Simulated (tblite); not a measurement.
Species: C6H14O2P (charge -1).
SMILES with atom numbers: `[CH3:1][CH2:2][CH2:3][P@:4](=[O:5])([O-:6])[CH:7]([CH3:8])[CH3:9]` (hydrogens: H10, H11, H12 on C1; H13, H14 on C2; H15, H16 on C3; H17 on C7; H18, H19, H20 on C8; H21, H22, H23 on C9)

Structure used (GFN2-xTB), in Å, numbered top down from 1:
```xyz
23
C6H14O2P angstrom
C     -3.5931   -0.0827    0.4460
C     -2.3111    0.5766   -0.0517
C     -1.0518   -0.1333    0.4030
P      0.3627    0.7896   -0.4227
O      0.3257    2.2160    0.0101
O      0.3573    0.4798   -1.8814
C      1.8432   -0.0552    0.3841
C      3.0441    0.6615   -0.2046
C      1.8812   -1.5407    0.0792
H     -3.6055   -0.1194    1.5354
H     -3.6665   -1.1036    0.0712
H     -4.4716    0.4695    0.1115
H     -2.2606    1.6117    0.2933
H     -2.3013    0.6030   -1.1448
H     -0.9548   -0.1005    1.4907
H     -1.0640   -1.1745    0.0770
H      1.8101    0.1135    1.4664
H      3.0376    0.5256   -1.2854
H      3.9923    0.2937    0.1997
H      2.9553    1.7277   -0.0043
H      1.6890   -1.6826   -0.9827
H      1.1197   -2.0780    0.6428
H      2.8572   -1.9708    0.3232
```

Computed with GFN2-xTB (tblite): harmonic, unscaled wavenumbers at the GFN2-xTB geometry, gas phase. This tight-binding method is rough: wavenumbers can miss measured ones by several per cent, in bad cases by 10 to 20. One conformer, not necessarily the lowest.

Harmonic wavenumbers (cm⁻¹): 51.0, 65.2, 77.7, 97.2, 168.9, 188.6, 201.9, 225.7, 231.4, 263.5, 276.2, 313.1, 327.0, 417.3, 460.7, 507.9, 657.0, 708.6, 748.4, 830.6, 932.3, 937.7, 943.3, 982.4, 987.8, 1003.7, 1067.9, 1087.5, 1120.3, 1151.1, 1178.1, 1204.7, 1214.4, 1224.0, 1248.0, 1277.8, 1313.1, 1338.5, 1392.0, 1402.0, 1402.7, 1463.3, 1488.1, 1496.7, 1501.2, 1505.5, 1512.2, 1512.6, 1515.9, 2902.5, 2926.1, 2938.1, 2942.2, 2958.8, 2962.6, 2978.7, 2993.2, 2997.9, 3005.1, 3007.3, 3010.2, 3020.9, 3022.6.

A = 2413, B = 827.6, C = 734.5 MHz; mass 149.073 u (most abundant isotopes); point group C1, symmetry number 1.

Problem. Zero-point energy?

Solution. ½Σν̃ = 42444 cm⁻¹ = 507.75 kJ/mol.

Problem. What is S at 200 K and 1 bar for an ideal gas of classical rigid rotors and harmonic oscillators?

Solution. Translation 162.97, rotation 119.59, vibration 105.54: S = 388.1 J/(mol K).

Problem. And Cp and H(200 K) − H(0)?

Solution. Cp = 143.40 J/(mol K), of which vibrations give 110.14 (their classical limit is 63 R = 523.8); H(200 K) − H(0) = 18.26 kJ/mol without the zero-point energy, 11.61 from vibrations.

Problem. Which modes carry the vibrational entropy at 200 K?

Solution. 51.0 cm⁻¹: 16.70; 65.2 cm⁻¹: 14.68; 77.7 cm⁻¹: 13.26; 97.2 cm⁻¹: 11.46; 168.9 cm⁻¹: 7.19; 188.6 cm⁻¹: 6.39 J/(mol K); the other 57 give 35.87 together.

Problem. What must be added to the electronic energy to get the Gibbs energy at 200 K and 1 bar?

Solution. ZPE + [H(200 K) − H(0)] − T·S = 507.75 + 18.26 − 77.62 = 448.39 kJ/mol.

Problem. Blend soft modes into free rotors: weight 1/[1 + (100 cm⁻¹/ν̃)⁴] for the oscillator and the rest for a rotor with moment μB/(μ + B), μ = h/(8π²ν), B = 10⁻⁴⁴ kg m². What vibrational entropy results?

Solution. 98.51 J/(mol K) in place of 105.54, which changes −T·S at 200 K by +1.41 kJ/mol.

Problem. How do the functions run with temperature in this model?

Solution. 
```json
{"T (K)": "50", "S (J/(mol K))": "252.7", "Cp (J/(mol K))": "61.6", "H − H(0) (kJ/mol)": "2.22", "G − H(0) (kJ/mol)": "-10.42", "ln q(vib)": "0.62"}
{"T (K)": "100", "S (J/(mol K))": "306.2", "Cp (J/(mol K))": "95.6", "H − H(0) (kJ/mol)": "6.17", "G − H(0) (kJ/mol)": "-24.45", "ln q(vib)": "2.19"}
{"T (K)": "298.15", "S (J/(mol K))": "453.4", "Cp (J/(mol K))": "187.1", "H − H(0) (kJ/mol)": "34.45", "G − H(0) (kJ/mol)": "-100.72", "ln q(vib)": "9.05"}
{"T (K)": "373.15", "S (J/(mol K))": "499.1", "Cp (J/(mol K))": "222.1", "H − H(0) (kJ/mol)": "49.80", "G − H(0) (kJ/mol)": "-136.46", "ln q(vib)": "11.50"}
{"T (K)": "500", "S (J/(mol K))": "571.9", "Cp (J/(mol K))": "276.4", "H − H(0) (kJ/mol)": "81.51", "G − H(0) (kJ/mol)": "-204.44", "ln q(vib)": "15.53"}
{"T (K)": "750", "S (J/(mol K))": "700.2", "Cp (J/(mol K))": "356.1", "H − H(0) (kJ/mol)": "161.26", "G − H(0) (kJ/mol)": "-363.86", "ln q(vib)": "23.08"}
{"T (K)": "1000", "S (J/(mol K))": "810.4", "Cp (J/(mol K))": "409.7", "H − H(0) (kJ/mol)": "257.41", "G − H(0) (kJ/mol)": "-553.03", "ln q(vib)": "30.09"}
```

q(vib) and H(0) count from the zero-point level.

Hindered rotation and anharmonicity are outside this model. Other conformers, if any are populated, would add a mixing term that is left out. The structure is chiral; the term R ln 2 for an equal mix with its mirror image is left out.
